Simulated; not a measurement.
Zr IV, configuration [Kr] 4d1 (the NIST ground configuration). Method: Dirac Kohn-Sham, LDA (Slater exchange, Perdew-Wang correlation), spin-unpolarised, spherical densities, finite nucleus; open shells fill j = l - 1/2 first; Fermi nuclear charge, rms radius 4.2694 fm; computed with a radial shooting solver on a logarithmic mesh with Libxc functionals.

Normalised radial functions P(r) = r R(r) (large component), r in bohr:

```
   r/bohr * 4s1/2, o 4d3/2, + 4d5/2 (the largest magnitude, 1.06, reaches the edge; | marks zero, & curves that meet)
 0.002165                             & *
  0.00282                             & *
 0.003701                             & *
 0.004858                             &  *
 0.006377                             &   *
 0.008303                             &   *
   0.0109                             &    *
  0.01431                             &    *
  0.01878                             &     *
  0.02465                             &    *
  0.03209                             &   *
  0.04212                             &*
  0.05529                           * |&
  0.07258                       *     | &
   0.0945                    *        |  &
    0.124                    *        |   &
   0.1628                         *   |     &
   0.2137                             |   *   &
   0.2805                             |        &  *
   0.3653                             |       &     *
   0.4794                             |   &  *
   0.6293                     *     & |
    0.826       *           &         |
    1.076  *         &                |
    1.412       * &                   |
    1.853          &      *           |
    2.432               &        *    |
    3.193                     &      *|
    4.157                          &  *
    5.457                            &*
```

4s1/2: eigenvalue -81.584 eV, 3 radial nodes at r = 0.0472, 0.191, 0.551 bohr, <r> = 1.20 bohr, 90 % of the charge inside 1.75 bohr. 4d3/2: eigenvalue -28.468 eV, 1 radial node at r = 0.576 bohr, <r> = 1.83 bohr, 90 % of the charge inside 2.81 bohr. 4d5/2 (empty): eigenvalue -28.278 eV, 1 radial node at r = 0.580 bohr, <r> = 1.84 bohr, 90 % of the charge inside 2.83 bohr.

Run time: the calculation behind this took 0.12 s of wall time on one thread (processor not recorded).
